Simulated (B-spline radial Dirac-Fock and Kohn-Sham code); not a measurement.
# Kohn-Sham estimates against Dirac-Fock for the levels of U²⁰⁺

System: U²⁰⁺, [Xe] 4f14 5d4.

The density-functional columns are spherical, spin-unpolarised Dirac-Kohn-Sham results without Breit or QED terms: −ε is minus the orbital energy of the initial state and ΔSCF the difference of two total energies. The reference in the last column comes from Dirac-Fock ΔSCF + Breit + QED. All numbers are from a radial B-spline solver, in eV; a selection of levels is shown. The Kohn-Sham columns are given as differences from the reference. For the 1s level of heavy atoms much of the gap between ΔSCF and the reference is the Breit and QED part, -736.1 eV here; for other levels the error of the functional can be larger.

```csv
level,LDA −ε − DF,LDA ΔSCF − DF,Dirac-Fock
K,-48.4,+732.4,116049.2
L1,-194.5,-35.8,22219.1
L2,-121.3,+83.8,21404.2
L3,-162.2,-0.8,17621.8
M1,-124.7,-69.7,6005.2
M2,-100.2,-41.1,5637.6
M3,-101.7,-49.8,4757.4
M4,-76.7,-15.8,4178.6
M5,-79.7,-21.2,4002.4
N1,-76.1,-47.0,1886.1
N2,-65.3,-36.1,1719.6
N3,-64.1,-37.0,1486.7
N4,-48.6,-21.3,1220.1
N5,-48.5,-21.7,1177.1
N6,-28.1,-0.5,826.5
N7,-28.5,-1.1,815.6
O1,-25.7,-8.6,733.4
O2,-17.4,-0.8,661.9
O3,-17.8,-2.4,600.2
"O4,5",-12.5,+1.9,490.8
```

Values without a named source are computed, but for edge energies of neutral atoms, which are taken from tables.
